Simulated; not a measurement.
Kinetic energies: the exact non-interacting value of the Kohn-Sham orbitals and orbital-free approximations, as 100 (|E| - |E exact|)/|E exact|, negative where the magnitude is too small. Species: Zn [Ar] 3d10 4s2; As [Ar] 3d10 4s2 4p3. All-electron calculation, non-relativistic Kohn-Sham, r2SCAN, spin-polarised, spherical densities, point nucleus; meta-GGA in the generalised Kohn-Sham scheme. Program: a radial shooting solver on a logarithmic mesh with Libxc functionals. Every spin shell is full or empty, so the densities are truly spherical. Functionals are evaluated on that one density, not self-consistently.

functional            Zn       As
exact (hartree)  1778.17  2234.47
Thomas-Fermi       -6.33    -6.07
von Weizsacker    -50.62   -52.22
TF + vW           +43.05   +41.71
LC94               -0.08    0.00
APBEK              +0.01    +0.08
revAPBEK           +0.25    +0.31
Perdew 92          -0.83    -0.75
Thakkar            -0.53    -0.48
Pearson            -1.27    -1.14
LKT               +23.38   +22.56
DePristo-Kress     -0.17    -0.10

Time and hardware: two timed runs behind this needed 0.16 s of wall time each, on one thread (processor not recorded).
